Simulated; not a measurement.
Stepwise reaction of `[CH3][Ge]([CH3])([OH])[OH]` with hydrogen chloride, as a gas-phase model of exchange steps in deposition or etching. ΔE in kJ/mol; ΔG adds harmonic PBE0-D4 terms to CCSD(T)/CBS, at 1 bar.

Gas-phase electronic energies from the program, PBE0-D4/def2-TZVP geometries. CCSD(T)/CBS is the MP2 limit (def2-TZVPP, def2-QZVPP) plus CCSD(T) − MP2 in def2-TZVPP, frozen cores. This one scheme is used for every species. DFT in def2-TZVPP. B3LYP here is the variant with VWN-RPA as its local correlation; programs differ in this. For Ge outer-core shells are correlated without core-valence functions, which leaves a few kJ/mol of doubt a bond. Scalar relativity is left out up to krypton. One conformer a species, not always the lowest.

```json
{"step": "2", "reaction": "`[CH3][Ge]([OH])([OH])[Cl]` + HCl → `[OH][Ge]([OH])([Cl])[Cl]` + CH₄", "PBE-D4": "-68.0", "B3LYP-D4": "-71.0", "ωB97M-V": "-68.2", "CCSD(T)/CBS": "-62.7", "ΔG(400 K)": "-52.8"}
```

(1) Give the row of step 1, `[CH3][Ge]([CH3])([OH])[OH]` + HCl → `[CH3][Ge]([OH])([OH])[Cl]` + CH₄. (Best estimate.)

(2) By hand: ΔE of the 2 steps together at CCSD(T)/CBS.

Answers

(1) The calculation gave: 
```csv
step,reaction,PBE-D4,B3LYP-D4,ωB97M-V,CCSD(T)/CBS,ΔG(400 K)
1,`[CH3][Ge]([CH3])([OH])[OH]` + HCl → `[CH3][Ge]([OH])([OH])[Cl]` + CH₄,-101.9,-105.5,-102.0,-96.5,-90.1
```

(2) (-96.5) + (-62.7) = -159.2 kJ/mol, or -79.6 kJ/mol a step.

In ΔE each step is higher than the one before. All are downhill at CCSD(T)/CBS. ΔG lies between -90.1 and -52.8 kJ/mol a step. PBE-D4 differs from CCSD(T)/CBS by -5.4 to -5.3 kJ/mol a step. Only this route is followed, and other bonds may react first. Isolated molecules leave out the surface, adducts and barriers. Largest T1 diagnostic: 0.011.

Wall times of runs on species here (2 to 13 atoms): PBE-D4/def2-TZVPP single point (5 runs), 0.25 to 2.9 s each on 2 to 4 threads; B3LYP-D4/def2-TZVPP single point (5 runs), 0.25 to 6.5 s each on 2 to 4 threads; MP2/def2-QZVPP single point (3 runs), 20 to 27 s each on 4 threads; PBE0-D4/def2-TZVP vibrational analysis (5 runs), 1.5 s to 3.1 min each on 2 to 4 threads. They ran on Arm Neoverse V1 or Intel Xeon 6975P-C (where recorded). Some hosts were shared, and the program was a development build.
